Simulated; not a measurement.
The holmium ion Ho3+, 64 electrons, occupied as [Xe] 4f9 6s1 (not the ground configuration). All-electron calculation, scalar-relativistic Kohn-Sham, LDA (Slater exchange, Perdew-Wang correlation), spin-polarised, spherical densities, finite nucleus; open shells are filled with parallel spins first (spin-orbit coupling, left out, can overturn this in heavy ions); Fermi nuclear charge, rms radius 5.2022 fm. Program: a radial shooting solver on a logarithmic mesh with Libxc functionals.

Radial electron density D(r) = 4 pi r^2 rho(r):

r (bohr)  D(r) (e/bohr)   spin D(r)
0.00246           19.70     0.00172
0.002864          24.32     0.00211
0.003334          29.76     0.00255
0.003851          35.68     0.00302
0.004483          42.73     0.00354
0.005177          50.04     0.00406
0.006027          58.21     0.00457
0.007016          66.49     0.00499
0.008103          73.99     0.00525
0.009433          80.95     0.00528
0.01098           86.28     0.00498
0.01268           89.30     0.00434
0.01476           90.01     0.00327
0.01719           88.31     0.00190
0.01985           85.16    0.000533
0.02311           81.60   -0.000600
0.0269            79.71   -0.000925
0.03107           81.21  -0.0000698
0.03617           87.32     0.00222
0.04211           97.50     0.00553
0.04863           108.5     0.00859
0.05661           117.6      0.0103
0.06591           120.1     0.00969
0.07612           114.9     0.00901
0.08861           104.0      0.0155
0.1023            94.32      0.0422
0.1191            91.01       0.115
0.1387            96.52       0.265
0.1602            104.7       0.516
0.1865            106.7       0.947
0.2171            95.33        1.61
0.2507            75.39        2.49
0.2919            55.82        3.68
0.3398            47.85        5.00
0.3924            50.97        6.13
0.4568            56.46        6.88
0.5318            55.02        6.99
0.6142            45.88        6.52
0.715             33.17        5.61
0.8323            22.92        4.48
0.9613            17.10        3.35
1.119             13.53        2.19
1.303             10.55        1.23
1.505             7.562       0.621
1.752             4.643       0.362
2.023             2.626       0.382
2.355             1.399       0.488
2.741            0.8004       0.511
3.166            0.4903       0.414
3.686            0.2640       0.250
4.291            0.1127       0.111
4.955           0.03782      0.0376
5.769          0.008392     0.00838
6.716          0.001237     0.00124
7.756         0.0001317    0.000132

D(r) has 4 maxima, at r = 0.0143, 0.0638, 0.178, 0.483 bohr, and minima at 0.0273, 0.116, 0.345 bohr, inside which lie 1.93, 11.11, 29.50 electrons.

Time and hardware: the run behind this took 0.33 s on one thread (processor not recorded).
